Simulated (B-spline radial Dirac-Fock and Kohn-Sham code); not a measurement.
# Photoemission from Cm³⁺ at 1170 eV, detector at θ = 45°, φ = 0°

System: the Cm³⁺ ion in the configuration [Rn] 5f7. Calculated with an atomic code on a B-spline grid, using Dirac-Hartree-Slater photoionisation with a Latter tail; cross sections with all multipoles, angular parameters from the dipole term and its interference with E2. Thresholds are orbital energies of the model. For linearly polarised light dσ/dΩ = σ/(4π) [1 + β P₂(cos θ) + (δ + γ cos²θ) sin θ cos φ], with θ from the polarisation vector and φ the angle between the beam and the projection of the electron momentum on the plane normal to the polarisation. The dipole factor is 1 + βP₂ and the non-dipole term is the rest of the bracket. Open shells are filled statistically over j.

Input of the calculation (task.json; shells as n, l, electrons):

```json
{"items": [{
  "Z": 96,
  "q": 3,
  "cfg": [[1, 0, 2], [2, 0, 2], [2, 1, 6], [3, 0, 2], [3, 1, 6], [3, 2, 10], [4, 0, 2], [4, 1, 6], [4, 2, 10], [4, 3, 14], [5, 0, 2], [5, 1, 6], [5, 2, 10], [5, 3, 7], [6, 0, 2], [6, 1, 6]],
  "A": 247,
  "rrms": 5.8153,
  "do": "xps",
  "hv": [55.3, 82.6, 95.4, 100, 121.0, 170.0, 200, 254.0, 278.0, 314.0, 494.0, 531.0, 593.0, 767.0, 1120.0, 1170.0, 1486.9, 2270.0, 2410.0, 2984.4, 3530.0, 3790.0, 5380.0, 5414.7, 6000, 6810.0, 7880.0, 9251.7, 10300.0, 12000]
}]}
```

Run with: `python xray2_run.py task.json out`

| subshell | threshold (eV) | σ (kb) | β | γ | δ | dipole factor | non-dipole term | dσ/dΩ (kb/sr) |
| --- | --- | --- | --- | --- | --- | --- | --- | --- |
| 4d3/2 | 945.0 | 196 | -0.18 | -0.07 | 0.219 | 0.956 | +0.129 | 16.9 |
| 4d5/2 | 890.4 | 320 | 0.25 | 0.10 | 0.176 | 1.063 | +0.159 | 31.1 |
| 4f5/2 | 527.2 | 675 | 0.68 | -0.05 | 0.022 | 1.171 | -0.003 | 62.7 |
| 4f7/2 | 512.3 | 868 | 0.72 | -0.05 | 0.024 | 1.181 | -0.002 | 81.5 |
| 5s | 409.8 | 14.9 | 1.41 | 0.68 | 0.004 | 1.351 | +0.244 | 1.89 |
| 5p1/2 | 340.3 | 11.7 | 0.93 | 0.62 | 0.020 | 1.233 | +0.233 | 1.37 |
| 5p3/2 | 264.9 | 49.8 | 1.03 | 0.36 | 0.020 | 1.258 | +0.140 | 5.53 |
| 5d3/2 | 161.7 | 52.2 | 0.77 | 0.20 | 0.013 | 1.193 | +0.079 | 5.28 |
| 5d5/2 | 150.3 | 79.4 | 1.11 | 0.17 | 0.008 | 1.279 | +0.066 | 8.49 |
| 5f5/2 | 38.50 | 29.1 | 0.98 | 0.00 | 0.026 | 1.244 | +0.017 | 2.92 |
| 5f7/2 | 36.90 | 36.7 | 1.00 | 0.00 | 0.028 | 1.251 | +0.018 | 3.71 |
| 6s | 85.91 | 3.58 | 1.48 | 0.63 | 0.002 | 1.371 | +0.225 | 0.454 |
| 6p1/2 | 64.68 | 2.49 | 1.14 | 0.64 | -0.002 | 1.284 | +0.224 | 0.299 |
| 6p3/2 | 51.63 | 8.73 | 1.14 | 0.34 | 0.007 | 1.286 | +0.127 | 0.981 |
